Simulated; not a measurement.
Results of a calculation; reference values are marked as such.
The americium ion Am40+, configuration [Kr] 4d10 4f9.

Level of theory: Dirac Kohn-Sham, LDA (Slater exchange, Perdew-Wang correlation), spin-unpolarised, spherical densities, finite nucleus; open shells fill j = l - 1/2 first; Fermi nuclear charge, rms radius 5.9048 fm (a radial shooting solver on a logarithmic mesh with Libxc functionals).

Energy parts (eV):
part                       energy
total                  -804914.50
kinetic                1006495.95
electron-nucleus      -2008840.08
Hartree                 209141.12
exchange-correlation    -11711.49

Orbitals (lengths in bohr, moments of r in powers of bohr):
\begin{tabular}{lrrrrr}
orbital & occ. & eigenvalue (eV) & <r> & <r^2> & <1/r> \\ \hline
1s1/2 & 2 & -126529.6 & 0.01303 & 0.0002394 & 129.7 \\
2s1/2 & 2 & -25160.29 & 0.05381 & 0.003504 & 33.05 \\
2p1/2 & 2 & -24380.46 & 0.04333 & 0.002391 & 33.07 \\
2p3/2 & 4 & -19887.42 & 0.05396 & 0.003551 & 23.66 \\
3s1/2 & 2 & -7523.704 & 0.1399 & 0.02256 & 12.02 \\
3p1/2 & 2 & -7162.581 & 0.1310 & 0.02015 & 11.95 \\
3p3/2 & 4 & -6111.357 & 0.1499 & 0.02611 & 9.456 \\
3d3/2 & 4 & -5535.361 & 0.1289 & 0.01948 & 9.356 \\
3d5/2 & 6 & -5325.191 & 0.1344 & 0.02105 & 8.871 \\
4s1/2 & 2 & -2964.859 & 0.2959 & 0.09888 & 5.326 \\
4p1/2 & 2 & -2799.354 & 0.2923 & 0.09725 & 5.234 \\
4p3/2 & 4 & -2497.999 & 0.3251 & 0.1198 & 4.384 \\
4d3/2 & 4 & -2234.492 & 0.3161 & 0.1147 & 4.238 \\
4d5/2 & 6 & -2177.050 & 0.3253 & 0.1212 & 4.071 \\
4f5/2 & 6 & -1839.660 & 0.3012 & 0.1039 & 3.867 \\
4f7/2 & 3 & -1823.024 & 0.3053 & 0.1065 & 3.805 \\
\end{tabular}

The highest occupied level is 4f7/2 at -1823.0 eV. Summed over all electrons, <r^2> = 3.421 bohr^2, which gives a Langevin (diamagnetic) susceptibility term of -2.71 x 10^-6 cm^3/mol. The density falls to 0.001 e/bohr^3 at r = 0.98 bohr. For comparison, the ionisation energy in NIST's Atomic Spectra Database is 1820 eV (theoretical). In exact Kohn-Sham theory the highest level is minus the ionisation energy; the functional's error, spin-orbit coupling or QED terms that a run lacks, the filling of open shells and the uncertainty of a tabulated value can all part the two.

Beside tabulated values, note that spin-unpolarised runs miss the spin-polarisation part of the exchange energy of open shells.

Run time: the calculation behind this took 0.15 s (wall time) on one thread (processor not recorded).
